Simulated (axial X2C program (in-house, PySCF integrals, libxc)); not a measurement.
# TsS: from the spin-free to the two-component result

All values were computed with an in-house relativistic program for diatomic molecules. Spin-free means the one-electron spin-free X2C Hamiltonian; two-component (2c) means X2C with spin–orbit coupling and atomic mean-field two-electron Coulomb and Gaunt terms, so the difference of the two also holds small scalar two-electron terms. Basis: Ts dyall-cv3z [14s16p11d8f1g], S dyall-av3z [9s8p3d2f] (cores contracted in-house); Gaussian nuclei, density fitting, unrestricted open shells. Masses: Ts 294 u (mass number), S 31.972 u.

Spin-free state: M_S = 1/2, Λ = 1 (beyond evenly filled blocks: π+α, π+β, π-α); fragments Ts + S.

```json
{"level": "PBE0", "Re (Å)": "2.500", "ωe (cm⁻¹)": "360.4", "De (eV)": "2.133", "μ (D)": "-2.61"}
{"level": "PW91", "Re (Å)": "2.523", "ωe (cm⁻¹)": "347.7", "De (eV)": "2.508", "μ (D)": "-2.76"}
```

Dipoles are positive if S is the positive end.

(1) Within this multiplet, which Ω should lie lowest by the rule for regular and inverted multiplets?

Two-component determinant lowest at the distance of the search:

Ω = 3/2 (⟨Sz⟩ = 0.54, ⟨Lz⟩ = 0.96 at PBE0); fragments Ts + S.

| level | Re (Å) | ωe (cm⁻¹) | De (eV) | μ (D) |
| --- | --- | --- | --- | --- |
| PBE0 | 2.573 | 326.9 | 2.086 | -5.52 |
| PW91 | 2.604 | 312.9 | 2.505 | -5.39 |

(2) From the two tables, how do the constants change at the PBE0 level (2c against spin-free)?

The state is one determinant whose occupation by symmetry is held fixed; it was picked as the lowest of a PBE0 search that is not exhaustive. Dissociation energies refer to the lowest single-determinant-based atoms at the same level and basis. Density functionals use the spin component along the axis (collinear). A 2c atom that is not at its ground J level misses part of its spin–orbit lowering, and De is too large by that part (0.04 eV or less for light atoms). This holds for PBE0, PW91. The functionals have no current-density term, which raises determinants with orbital currents, atoms included.

## Answers

(1) The open π shell holds three electrons, one hole, so the multiplet is inverted: Ω = Λ + 1/2 = 3/2. The PBE0 2c search agrees.

(2) At the PBE0 level Re goes up by 0.073 Å and ωe goes down by 33.5 cm⁻¹; De is not compared, since the atomic limits differ or miss part of their spin–orbit lowering.

Run times: 4 timed runs behind this (inputs of 2 atoms) took 7.3 to 29 s of wall time each, on one thread of Arm Neoverse N1. The hosts were shared, so the times are rough.
